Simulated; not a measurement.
The numbers below are computed, except where a source is named.
Question: The lawrencium ion Lr4+ is in [Rn] 5f13. Level of theory: scalar-relativistic Kohn-Sham, PBEsol, spin-polarised, spherical densities, finite nucleus; Fermi nuclear charge, rms radius of each element as measured or else 0.836 A^(1/3) + 0.57 fm (a radial shooting solver on a logarithmic mesh with Libxc functionals). Open shells are filled with parallel spins first. One electron is removed from 5f, 6s, 6p, 5d in turn, with full relaxation. Which removal costs least, and what does each cost?

Answer: 5f 64.068 eV; 6p 77.482 eV; 6s 121.16 eV; 5d 212.53 eV. The 5f electron leaves first.

Timing: 5 timed runs behind this took 0.79 to 0.96 s of wall time each (median 0.88 s), on one thread (processor not recorded).
